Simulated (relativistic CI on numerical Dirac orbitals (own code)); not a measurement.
**Slater and spin-orbit integrals, Es XLVII**

Method of calculation: Dirac-Coulomb-Breit CI, KLI orbitals optimised for each configuration, model QED (radiative potential, 1s self-energy scaled to tabulated hydrogen-like ionisation energies), unscaled Slater integrals (own radial code, finite nucleus).

Slater integrals F^k, G^k are unscaled and averaged over j, outside the closed core [Ar] 3d10 4p6 4d10; ζ comes from projecting the Hamiltonian with its Breit term on Σ l·s of the shell.

- 4s2.4f7: F^2(4f,4f) = 380750, F^4(4f,4f) = 249330, F^6(4f,4f) = 182720, ζ(4f) = 47700 cm⁻¹; <r>(4f) = 0.2784, <r^2>(4f) = 0.08822 (bohr units).
- 4s2.4f6.5s: F^2(4f,4f) = 383170, F^4(4f,4f) = 251020, F^6(4f,4f) = 183980, ζ(4f) = 48399, G^3(4f,5s) = 51064 cm⁻¹; <r>(4f) = 0.2769, <r^2>(4f) = 0.08725, <r>(5s) = 0.4941, <r^2>(5s) = 0.2728 (bohr units).
- 4s2.4f5.5s2: F^2(4f,4f) = 385730, F^4(4f,4f) = 252800, F^6(4f,4f) = 185330, ζ(4f) = 49104 cm⁻¹; <r>(4f) = 0.2753, <r^2>(4f) = 0.08623 (bohr units).

Averages of the first 6 configurations, taken without configuration mixing, which lowers the lowest level and can move excited configurations by several eV; other configurations of the list can lie among them:

| Configuration | Parity | States | Average energy above the lowest level (eV) |
| --- | --- | --- | --- |
| 4s2.4f7 | odd | 3432 | 75.6 |
| 4s2.4f6.5s | even | 6006 | 488.8 |
| 4s2.4f5.5s2 | odd | 2002 | 918.3 |
| 4s.4f8 | even | 6006 | 1411.9 |
| 4f9 | odd | 2002 | 2752.1 |
| 4f7.5s2 | odd | 3432 | 3597.2 |

The run behind this took 2.3 s (wall time) on one thread (processor not recorded).
